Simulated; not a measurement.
Reaction (silylene loss): `NC1=C[SiH]1[SiH3]` → `NC1=C[SiH2]1` + `[SiH2]`

Gas-phase electronic energies from the program, PBE0-D4/def2-TZVP geometries. CCSD(T)/CBS adds triple-zeta CCSD(T) − MP2 to the extrapolated MP2 energy (def2 sets, frozen cores). This one scheme is used for every species. DFT in def2-TZVPP. B3LYP here is the variant with VWN-RPA as its local correlation; programs differ in this. One conformer a species, not always the lowest.

| level | ΔE (kcal/mol) |
| --- | --- |
| B3LYP-D4 | 56.7 |
| HF/def2-TZVPP | 50.4 |
| CCSD/def2-TZVPP | 54.3 |
| CCSD(T)/def2-TZVPP | 55.8 |

(1) What does CCSD(T)/CBS give? (Best estimate.)

Largest T1 diagnostic among the species: 0.014.

## Answers

(1) The calculation gave: +57.4 kcal/mol. The listed levels differ from it by -0.7, -7.0, -3.1, -1.6 kcal/mol.

In def2-TZVPP, CCSD(T) changes the Hartree–Fock value by +5.4 kcal/mol (the triples alone add +1.6 kcal/mol) and MP2 changes it by +9.2 kcal/mol. The D4 term adds +3.1 kcal/mol with B3LYP and +1.7 kcal/mol with PBE0; it sums over pairs of atoms, weighted by their polarisabilities, and B3LYP, whose exchange is more repulsive, gets the larger term.

CCSD(T)/CBS has its own doubt, a few kJ/mol and more with outer-core shells, so smaller differences from it don't rank the levels.

Wall-clock times of runs on species here (3 to 12 atoms): PBE0-D4/def2-TZVPP single point (3 runs), 0.25 to 3.5 s each; CCSD(T)/def2-TZVPP single point (3 runs), 0.35 s to 2.6 min each. They ran on 2 to 4 threads of Arm Neoverse V1 (where recorded). Some hosts were shared, and the program was a development build.
